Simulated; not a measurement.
Th XX, 71 electrons, occupied as [Xe] 4f14 5d3 (the NIST ground configuration). Calculated with a radial shooting solver on a logarithmic mesh with Libxc functionals: Dirac Kohn-Sham, PBE, spin-unpolarised, spherical densities, point nucleus; open shells are shared between the two j in proportion to 2j + 1.

Unscreened Slater integrals over Kohn-Sham orbitals (hartree). Large and small components are both included.

F0(5d5/2,5d5/2): 1.0795
F2(5d5/2,5d5/2): 0.57706
F4(5d5/2,5d5/2): 0.39841
F0(5d5/2,5d3/2): 1.0911
F2(5d5/2,5d3/2): 0.58257
G2(5d5/2,5d3/2): 0.58090
G4(5d5/2,5d3/2): 0.40110
F0(5d5/2,5p3/2): 1.1270
F2(5d5/2,5p3/2): 0.59988
G1(5d5/2,5p3/2): 0.75609
G3(5d5/2,5p3/2): 0.48208
F0(5d5/2,5p1/2): 1.1659
G3(5d5/2,5p1/2): 0.45261
F0(5d3/2,5d3/2): 1.1031
F2(5d3/2,5d3/2): 0.58924
F0(5d3/2,5p3/2): 1.1408
F2(5d3/2,5p3/2): 0.60972
G1(5d3/2,5p3/2): 0.77283
G3(5d3/2,5p3/2): 0.49325
F0(5d3/2,5p1/2): 1.1819
G1(5d3/2,5p1/2): 0.74451
F0(5p3/2,5p3/2): 1.1840
F2(5p3/2,5p3/2): 0.64116
F0(5p3/2,5p1/2): 1.2319
G2(5p3/2,5p1/2): 0.63562
F0(5p1/2,5p1/2): 1.2899

Time and hardware: the calculation behind this needed 0.16 s (wall time) on one thread (processor not recorded).
